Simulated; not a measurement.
Values are calculated unless marked as measured or tabulated.
All-electron atom: C in [He] 2p2 3s2 (not the ground configuration). Level of theory: Dirac Kohn-Sham, PBEsol, spin-unpolarised, spherical densities, point nucleus; open shells are shared between the two j in proportion to 2j + 1 (a radial shooting solver on a logarithmic mesh with Libxc functionals).

Normalised radial functions P(r) = r R(r) (large component), r in bohr:

```
   r/bohr * 1s1/2, o 2p3/2, + 3p1/2 (the largest magnitude, 1.72, reaches the edge; | marks zero, & curves that meet)
  0.01727                             &      *
  0.02496                             &        *
  0.03606                             &            *
  0.05168                             &                *
  0.07467                             +o                   *
   0.1079                             +o                       *
   0.1546                             |+o                        *
   0.2234                             |+ o                      *
   0.3228                             | +   o               *
   0.4627                             |  +    o     *
   0.6685                             |  +   *   o
   0.9659                             | *+         o
    1.384                             * +         o
        2                            +*       o
     2.89                        +    *   o
    4.143                      +      *o
    5.985                       +     &
    8.648                          +  &
     12.4                            +&
    17.91                             &
```

1s1/2: eigenvalue -291.92 eV, 0 radial nodes, <r> = 0.271 bohr, 90 % of the charge inside 0.486 bohr. 2p3/2: eigenvalue -17.744 eV, 0 radial nodes, <r> = 1.39 bohr, 90 % of the charge inside 2.29 bohr. 3p1/2 (empty): eigenvalue -1.747 eV, 1 radial node at r = 1.80 bohr, <r> = 5.37 bohr, 90 % of the charge inside 8.12 bohr.

Timing: the run behind this needed 0.1 s of wall time on one thread (processor not recorded).
